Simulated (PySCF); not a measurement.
[Pt(SH)(C2H4)]−: one run

[Pt(SH)(C2H4)]− (singlet). PySCF 2.14.0, RKS CAM-B3LYP, Pt def2-SVP with ECP60, S def2-SVP, H def2-SVP, C def2-SVP; non-relativistic Hamiltonian with scalar-relativistic core potentials where named; density fitting; no spin-orbit coupling. Purpose: singlet excitations, Tamm-Dancoff CAM-B3LYP.

```python
mol = gto.M(atom='''
Pt     0.00000     0.01383    -0.06165
S      0.00000    -0.03042     2.26113
H      0.00000     1.30564     2.52425
C      0.71298    -0.00494    -2.03344
C     -0.71298    -0.00494    -2.03344
H      1.26396    -0.92460    -2.27722
H      1.26197     0.91198    -2.29180
H     -1.26396    -0.92460    -2.27722
H     -1.26197     0.91198    -2.29180''',
    basis={'Pt': 'def2-SVP', 'S': 'def2-SVP', 'H': 'def2-SVP', 'C': 'def2-SVP'},
    ecp={'Pt': 'def2-SVP'},
    charge=-1, spin=0)
mf = dft.RKS(mol, xc='CAMB3LYP')
mf.grids.atom_grid = (50, 194)
mf = mf.density_fit()  # fitting sets: Pt def2-universal-JKFIT, S def2-universal-JKFIT, H def2-universal-JKFIT, C def2-universal-JKFIT
mf.conv_tol = 1e-08; mf.max_cycle = 55
mf.kernel(dm0)  # dm0: converged density of the relaxed state
td = mf.TDA(); td.nstates = 8; td.kernel()
```

Run from Python with OMP_NUM_THREADS=2; the lines above give its settings. Where DIIS fails, smearing, a level shift and second-order steps follow.
It took 61 s on 2 threads of Arm Neoverse V2, with other jobs on the host, from an already converged density.

Q: Where do the frontier levels lie, over both spins?

A: HOMO -2.11 eV, LUMO 5.43 eV. 

Q: What are the Mulliken charges and spins?

A: 
```tsv
atom	charge (e)	spin (e)
Pt1	-0.466	0.000
S2	-0.340	0.000
H3	-0.005	0.000
C4	-0.102	0.000
C5	-0.102	0.000
H6	0.005	0.000
H7	0.003	0.000
H8	0.005	0.000
H9	0.003	0.000
```

Q: Which singlet excitations follow (Tamm-Dancoff, 8 states)?

A: 
| state | eV | oscillator strength |
| --- | --- | --- |
| 1 | 3.57 | 0.0083 |
| 2 | 3.64 | 0.0014 |
| 3 | 3.83 | 0.0365 |
| 4 | 4.04 | 0.0001 |
| 5 | 4.75 | 0.0003 |
| 6 | 4.81 | 0.0243 |
| 7 | 5.04 | 0.0478 |
| 8 | 5.34 | 0.1717 |
For an anion in a basis without diffuse functions, states above the detachment energy aren't bound: they are resonances at best, or continuum confined by the basis.

The geometry was relaxed with B3LYP (Pt def2-SVP with ECP60, S def2-SVP, H def2-SVP, C def2-SVP).
